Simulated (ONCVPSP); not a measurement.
## Cutoff test, Th, ONCV

ONCVPSP 4.0.1 input, shortened (lines: element, Z, core and valence counts, functional; n l f; lmax; l rc ep ncon nbas qcut; lloc lpopt rc5 dvloc0; l nproj debl; icmod fcfact rcfact), BLYP, scalar-relativistic:

```
  Th 90.00   13    4  -106131      upf
    1    0    2.00
    2    0    2.00
    2    1    6.00
    3    0    2.00
    3    1    6.00
    3    2   10.00
    4    0    2.00
    4    1    6.00
    4    2   10.00
    4    3   14.00
    5    0    2.00
    5    1    6.00
    5    2   10.00
    6    0    2.00
    6    1    6.00
    6    2    2.00
    7    0    2.00
    3
    0    2.80    0.00    4    8    3.50
    1    2.00    0.00    4    8    3.50
    2    3.25    0.00    3    8    3.80
    3    2.50    0.05    4    8    4.70
    4    4    1.50    6.00
    0    2    1.90
    1    2    0.80
    2    3    0.80
    3    3    1.70
    3    2.25    1.30
```

In the p channel the program set the typed energies aside and used -0.849, 0.250 Ha. In the f channel the program set the typed energies aside and used -0.132, 1.568, 3.268 Ha.

Problem. For each optimised wave give the share of its norm inside rc, the residual kinetic energy above qcut (Ha) and the cutoffs (Ha) for errors of 10, 1, 0.1 and 0.01 mHa per electron.

Solution.

| wave | norm inside rc | residual KE | 10 mHa | 1 mHa | 0.1 mHa | 0.01 mHa |
| --- | --- | --- | --- | --- | --- | --- |
| 6s | 0.985 | 5.6e-05 | 2.1 | 2.9 | 5.5 | 20.3 |
| 7s | 0.154 | 2.4e-04 | 1.9 | 4.6 | 9.5 | 27.9 |
| 6p | 0.620 | 1.1e-02 | 6.5 | 42.1 | 51.9 | 68.4 |
| p projector 2 | 0.120 | 6.2e-03 | 3.9 | 14.4 | 42.8 | 68.3 |
| 6d | 0.605 | 5.0e-07 | 3.2 | 4.5 | 5.4 | 6.4 |
| d projector 2 | 0.135 | 1.2e-06 | 3.5 | 4.7 | 5.7 | 6.7 |
| d projector 3 | 0.278 | 9.1e-05 | 4.2 | 5.6 | 7.2 | 11.1 |
| f projector 1 | 0.884 | 2.2e-02 | 15.9 | 40.7 | 49.5 | 71.9 |
| f projector 2 | 0.248 | 1.1e-01 | 27.3 | 51.7 | 58.5 | 76.4 |
| f projector 3 | 0.198 | 3.8e-01 | 21.3 | 61.4 | 71.2 | 98.1 |

The occupied waves need 42 Ha and 52 Ha for 1 and 0.1 mHa.

The ONCVPSP run behind this took 6 s on one thread (processor not recorded).
